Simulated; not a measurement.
Consider the redistribution: `[NH2][In]([OH])[O][SiH3]` + `CC1=CC(C(F)(F)F)=[O+][Ti-]([OH])([OH])([Cl])[O]1` → `[NH2][In]([Cl])[O][SiH3]` + `CC1=CC(C(F)(F)F)=[O+][Ti-]([OH])([OH])([OH])[O]1`.

Program: an electronic-structure code. Geometries: PBE0-D4/def2-TZVP. ΔE: electronic, gas phase. CCSD(T)/CBS adds triple-zeta CCSD(T) − MP2 to the extrapolated MP2 energy (def2 sets, frozen cores). DFT in def2-TZVPP. def2 core potentials past Kr. For In, Ti outer-core shells are correlated without core-valence functions, which leaves a few kJ/mol of doubt a bond. Scalar relativity is left out up to krypton. Each species was taken in one conformer, which may not be the lowest.

`[NH2][In]([OH])[O][SiH3]`:

```xyz
11

N     0.806    2.165   -1.762
In    0.523    0.946   -0.204
O     1.387    1.046    1.566
O    -0.596   -0.674   -0.472
Si   -0.994   -1.950    0.449
H     1.037    3.121   -1.529
H     0.052    2.162   -2.435
H     1.150    0.290    2.111
H    -0.540   -3.222   -0.178
H    -2.468   -2.021    0.650
H    -0.359   -1.864    1.804
```

`CC1=CC(C(F)(F)F)=[O+][Ti-]([OH])([OH])([Cl])[O]1`:

```xyz
20

C    -0.058    1.656   -2.401
C    -0.011    0.793   -1.186
C    -0.772    1.120   -0.046
C    -0.709    0.318    1.065
C    -1.498    0.693    2.324
F    -2.214    1.806    2.160
F    -0.663    0.887    3.344
F    -2.334   -0.289    2.654
O    -0.044   -0.752    1.203
Ti    1.103   -1.855   -0.033
O     2.798   -1.684   -0.582
O     1.387   -2.857    1.409
Cl   -0.107   -3.151   -1.367
O     0.732   -0.218   -1.231
H    -0.694    2.529   -2.266
H     0.955    1.974   -2.658
H    -0.429    1.060   -3.239
H    -1.388    2.004   -0.040
H     3.016   -1.167   -1.362
H     0.928   -2.865    2.252
```

`[NH2][In]([Cl])[O][SiH3]`:

```xyz
10

N    -1.794    2.149    0.541
In   -0.123    1.105    0.208
Cl    1.972    2.052   -0.045
O    -0.216   -0.828   -0.131
Si    0.847   -1.996   -0.545
H    -1.669    3.023    1.032
H    -2.548    1.628    0.967
H     0.105   -3.276   -0.699
H     1.894   -2.175    0.501
H     1.533   -1.683   -1.830
```

`CC1=CC(C(F)(F)F)=[O+][Ti-]([OH])([OH])([OH])[O]1`:

Cartesian coordinates in Å:
```
C 0.471 2.914 -0.828
C 0.269 1.504 -0.384
C 0.828 1.044 0.824
C 0.628 -0.258 1.213
C 1.234 -0.759 2.528
F 0.272 -1.186 3.345
F 1.924 0.186 3.167
F 2.059 -1.780 2.294
O -0.026 -1.153 0.603
Ti -1.065 -1.156 -1.166
O -0.256 -1.399 -2.765
O -1.366 -2.877 -0.705
O -2.769 -0.570 -1.303
O -0.414 0.765 -1.132
H 1.078 3.487 -0.130
H 0.943 2.910 -1.813
H -0.506 3.390 -0.944
H 1.410 1.710 1.442
H -0.166 -2.278 -3.138
H -1.045 -3.314 0.086
H -3.504 -1.179 -1.192
```

```csv
level,ΔE (kJ/mol),difference from CCSD(T)/CBS
revPBE-D4,-50.9,4.7
r2SCAN-D4,-55.6,0.0
r2SCANh-D4,-58.3,-2.7
BHLYP-D4,-67.9,-12.3
CAM-B3LYP-D4,-62.7,-7.1
ωB97X-V,-62.4,-6.8
LC-ωPBE,-63.8,-8.2
MP2/def2-TZVPP,-52.8,2.8
SCS-MP2/def2-QZVPP,-55.9,-0.3
MP2/CBS(def2),-51.1,4.5
CCSD(T)/CBS,-55.6,0
```

Largest T1 diagnostic among the species: 0.021, so the coupled-cluster value is less sure than usual.

Leaving LDA and LC-ωPBE aside and taking each functional with its dispersion term where it has one, the values spread over 17.0 kJ/mol, from BHLYP-D4 to revPBE-D4. At CCSD(T), def2-SVP lies −12.6 kJ/mol from the extrapolated value and def2-TZVPP −1.7 kJ/mol. From BLYP to BHLYP (50 % exact exchange), in def2-TZVPP and without D4, ΔE moves by −15.0 kJ/mol.

CCSD(T)/CBS has its own doubt, a few kJ/mol and more with outer-core shells, so smaller differences from it don't rank the levels.

Wall-clock times of runs on species here (10 to 21 atoms): revPBE-D4/def2-TZVPP single point (4 runs), 2.2 to 2.7 s each on 4 to 11 threads, plus one NVIDIA H100 GPU for 2 of the runs; PBE0-D4/def2-TZVPP single point (4 runs), 2.5 to 4.4 s each on 4 to 11 threads, plus one NVIDIA H100 GPU for 2 of the runs; r2SCAN-D4/def2-TZVPP single point (4 runs), 3 to 6.5 s each on 4 to 11 threads, plus one NVIDIA H100 GPU for 2 of the runs; r2SCANh-D4/def2-TZVPP single point (4 runs), 2.7 to 7.5 s each on 4 to 11 threads, plus one NVIDIA H100 GPU for 2 of the runs; MP2/def2-QZVPP single point (4 runs), 6.5 to 32 s each on 4 to 11 threads, plus one NVIDIA H100 GPU for 2 of the runs; CCSD(T)/def2-TZVPP single point (4 runs), 1.8 to 6 min each on 4 to 11 threads, plus one NVIDIA H100 GPU for 2 of the runs. They ran on various AMD EPYC and Arm Neoverse processors. The hosts were shared with other jobs. The program was a development build.
